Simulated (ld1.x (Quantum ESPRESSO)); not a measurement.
## PBE ultrasoft dataset for Po, fully relativistic all-electron reference.

* Element: polonium
* Generator: ld1.x (Quantum ESPRESSO) 7.5
* Type: ultrasoft
* Functional: PBE
* Relativity: fully relativistic
* Frozen core: [Xe] 4f14 5d10
* Valence charge: 6
* Reference configuration: 6s2 6p3.5 (charge +0.5)
* Partial waves: 6s (bound): rcut 1.70, rcutus 2.10 bohr; 6s channel at -0.45 Ry: rcut 1.70, rcutus 2.10 bohr; 6p (bound): rcut 1.45, rcutus 1.90 bohr; 6p channel at 0.3 Ry: rcut 1.45, rcutus 1.90 bohr; 6d channel at 0.25 Ry: rcut 1.65, rcutus 2.05 bohr; 6d channel at 2.5 Ry: rcut 1.65, rcutus 2.05 bohr
* Local potential: all-electron potential smoothed inside 2.05 bohr (lloc = -2)
* Core correction: none
* Augmentation charge: built from norm-conserving waves at rcut, not smoothed further

Open shells are filled in proportion to 2j + 1 (rel_dist='average').

All-electron outer shells of the reference configuration (PBE, scalar-relativistic, ld1.x):

```
shell  level (eV)  outermost node (bohr)  outermost maximum (bohr)
   5d      -37.33                   0.50                      0.99
   6s      -20.81                   0.96                      1.79
   6p       -9.17                   1.11                      2.27
```

**Question.** Does the generator finish with these settings?

**Answer.** Yes, a potential is produced.

**Question.** Is the overlap operator S = 1 + Σ q|β⟩⟨β| positive definite (Bessel basis up to 400 Ry)?

**Answer.** Yes: its lowest eigenvalue is 0.08 (d5/2 channel).

Its largest configuration-test error is +19191 meV (6s2 6p2), which is poor. 5 of 7 tests not solved or not reliable. Not counted: 6s2 6p4.3 (solver errors, printed error -204 eV); 6s2 6p4 (solver errors, printed error -188 eV); 6s0 6p6 (solver errors, printed error -172 eV); 2 more.

An occupied level of the Bessel-basis test differs from the generator's by 3.34 Ry, so cutoffs and ghosts were not judged. The potential misses its own reference levels by up to 47.4 eV, so it is not fit for use.

Run time: the run behind this took 12 s (wall time) on one thread (processor not recorded).
